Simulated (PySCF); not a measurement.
Electron correlation in Ac⁵⁴⁺ (actinium, charge +54)

Starting occupation: [Ar] 3d10 4s2 4p5, 4p1/2 with m_j = -1/2, +1/2, 4p3/2 with m_j = -1/2, +1/2, +3/2. Calculation: PySCF 2.14, in an even-tempered Gaussian basis (16 s from 8.6 bohr⁻², ratio 2.8; 14 p from 11 bohr⁻², ratio 2.8; 8 d from 20 bohr⁻², ratio 2.8; 4 f from 50 bohr⁻², ratio 3); X2C-1e with screened-nucleus spin-orbit coupling, Gaussian nucleus. Frozen: [Ne]; 25 electrons correlated; the 78 highest virtual spinors left out.

MP2 pair energies summed by pair of shells (mhartree):

```csv
pair,energy,share (%)
3d3/2-3d5/2,-183.65,17.2
3d5/2-3d5/2,-130.59,12.2
4p1/2-4p3/2,-65.58,6.1
3d3/2-3d3/2,-56.54,5.3
3d5/2-3p3/2,-55.67,5.2
3d5/2-4p3/2,-53.33,5.0
4p3/2-4p3/2,-49.62,4.6
3d5/2-4p1/2,-44.25,4.1
3d3/2-3p3/2,-38.15,3.6
3d3/2-4p3/2,-34.35,3.2
4p3/2-4s1/2,-29.69,2.8
3d3/2-4p1/2,-28.02,2.6
3d5/2-4s1/2,-25.74,2.4
3d5/2-3p1/2,-23.82,2.2
4p1/2-4p1/2,-22.51,2.1
3p3/2-3p3/2,-21.15,2.0
3d5/2-3s1/2,-21.10,2.0
3p1/2-3p3/2,-19.91,1.9
3p3/2-4p3/2,-16.29,1.5
3d3/2-4s1/2,-16.28,1.5
3d3/2-3p1/2,-15.90,1.5
4p1/2-4s1/2,-15.17,1.4
3p3/2-4p1/2,-14.66,1.4
3d3/2-3s1/2,-14.47,1.4
3p3/2-4s1/2,-12.93,1.2
3p3/2-3s1/2,-10.71,1.0
4s1/2-4s1/2,-9.18,0.9
3p1/2-4p3/2,-6.23,0.6
3p1/2-3s1/2,-5.76,0.5
3p1/2-3p1/2,-5.30,0.5
```

Total MP2 correlation energy: -1070.4 mhartree.

At this charge the one-electron X2C treatment keeps the bare 1/r₁₂, with no two-electron picture change or Breit term. The effect here is smaller than on the frozen 1s shell.

Time and hardware: the PySCF run behind this needed 5.3 s of wall time on one thread of Arm Neoverse V1. The host was shared, so the time is rough. Work shared with other runs, such as the integrals, isn't counted.
